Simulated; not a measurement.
Molecular dynamics of ClH3MgO3

input.yaml

```yaml
crystal:
  periodic: [false, false, false]
  atoms:
    - { symbol: Mg, position_ang: [-0.738923, -0.023995, -0.704575] }
    - { symbol: O, position_ang: [1.088632, -0.414825, -0.85824] }
    - { symbol: Cl, position_ang: [-2.667852, 0.297425, -1.844185] }
    - { symbol: H, position_ang: [1.223289, 0.167154, 0.247922] }
    - { symbol: O, position_ang: [0.68881, 0.81995, 1.095377] }
    - { symbol: O, position_ang: [-0.515329, -0.118749, 1.274595] }
    - { symbol: H, position_ang: [1.782862, -0.844626, -1.36026] }
    - { symbol: H, position_ang: [-0.861489, 0.117567, 2.149364] }
magnetization:
  spin_polarized: true
basis:
  gaussian: { orbitals: "6-31G" }
hamiltonian:
  xc: pbe0
  dispersion: d4
md:
  timestep: 0.5
  n_steps: 200
  ensemble: nve
  temperature: 100.0
  initial_velocities: maxwell_boltzmann
  seed: 4386
```

Command:

```bash
$ dft run input.yaml --threads 2 --pin off --max-ram 3072MiB --backend cpu --events-out ev --progress --plain --runs-dir out
```

It starts at the highest image of a converged band, a first-order saddle point between two minima.

Output, in part (step lines, the closing report, with atoms numbered from 0):

```
md step     0: t =     0.00 fs  T =   100.0 K  F+E_penalty+E_count = -24141.90645137 eV  E_kin = 0.077556 eV  conserved = -24141.82889537 eV  (31 SCF iters)
[... lines left out ...]
Total energy: -24141.87562085 eV, -887.1975651151 hartree
Atom 0 at    -0.771604    -0.144247    -0.664146 Å, force     0.181232     0.301422     0.185361 eV/Å
Atom 1 at     1.092426    -0.400580    -0.868049 Å, force    -0.032492     0.072745     0.215205 eV/Å
Atom 2 at    -2.628825     0.345387    -1.835935 Å, force    -0.131508    -0.050605    -0.098646 eV/Å
Atom 3 at     1.266375     0.179439     0.123637 Å, force    -0.294909     0.024662    -0.194247 eV/Å
Atom 4 at     0.610461     0.905495     1.036307 Å, force     0.205481    -0.049269    -0.224216 eV/Å
Atom 5 at    -0.482835    -0.148059     1.277161 Å, force    -0.025078    -0.309032    -0.216120 eV/Å
Atom 6 at     1.787092    -0.706298    -1.448219 Å, force     0.244624    -0.086278    -0.067134 eV/Å
Atom 7 at    -0.825752     0.061036     2.149183 Å, force    -0.147351     0.096356     0.399797 eV/Å
Dipole moment:     0.706501    -0.549920     0.379149 e Å
```

The steps, from the saved trajectory:

```
time (fs)  T (K)  potential energy less start (eV)  conserved less start (meV/atom)
      0.0    100                             0.000                             0.00
      3.0     73                             0.022                             0.05
      6.0     50                             0.039                             0.07
      9.0     71                             0.023                             0.01
     12.0     61                             0.031                             0.03
     15.0     44                             0.044                             0.07
     18.0     61                             0.031                             0.02
     21.0     61                             0.030                             0.02
     24.0     53                             0.037                             0.07
     27.0     58                             0.032                             0.02
     30.0     46                             0.042                             0.02
     33.0     35                             0.051                             0.07
     36.0     57                             0.034                             0.03
     39.0     58                             0.032                             0.02
     42.0     45                             0.043                             0.06
     45.0     63                             0.029                             0.03
     48.0     68                             0.025                             0.01
     51.0     44                             0.044                             0.06
     54.0     44                             0.044                             0.04
     57.0     50                             0.039                             0.02
     60.0     36                             0.050                             0.06
     63.0     35                             0.051                             0.05
     66.0     39                             0.047                             0.02
     69.0     36                             0.050                             0.05
     72.0     43                             0.045                             0.06
     75.0     48                             0.041                             0.02
     78.0     32                             0.053                             0.04
     81.0     22                             0.061                             0.08
     84.0     38                             0.048                             0.03
     87.0     42                             0.045                             0.02
     90.0     24                             0.059                             0.08
     93.0     33                             0.052                             0.05
     96.0     58                             0.032                             0.01
     99.0     48                             0.041                             0.06
```

All steps were run. The conserved energy stayed within 0.077 meV per atom of its start (net change 0.013 meV per atom), so the integration is sound. A run of 0.1 ps of so small a system gives no equilibrium averages. The orbitals stay closed-shell, which can raise the energy where a bond breaks towards radicals; this wasn't checked here. Limits of this set-up: no polarisation functions.

Between its relaxed ends the band would form Mg1–O5, O2–H4 and break H4–O5. These pairs go: Mg1–O5 2.45 → 2.43 Å, O2–H4 1.26 → 1.16 Å, H4–O5 1.20 → 1.34 Å. In the last frame they stand as after the step (other bonds may differ from the relaxed reactants and products). It ends as one piece, ClH3MgO3. Pairs count as bonded within 1.25 times the sum of covalent radii (0.12 Å more for H–H).

Last frame:

```xyz
8
Properties=species:S:1:pos:R:3
Mg -0.772 -0.144 -0.664
O 1.092 -0.401 -0.868
Cl -2.629 0.345 -1.836
H 1.266 0.179 0.124
O 0.611 0.905 1.036
O -0.483 -0.148 1.277
H 1.787 -0.706 -1.448
H -0.826 0.061 2.149
```

Run time: 13 min on 2 threads of Intel(R) Xeon(R) Platinum 8259CL CPU @ 2.50GHz (Skylake/Cascade Lake), with other jobs on the host, peak memory 0.21 GiB.
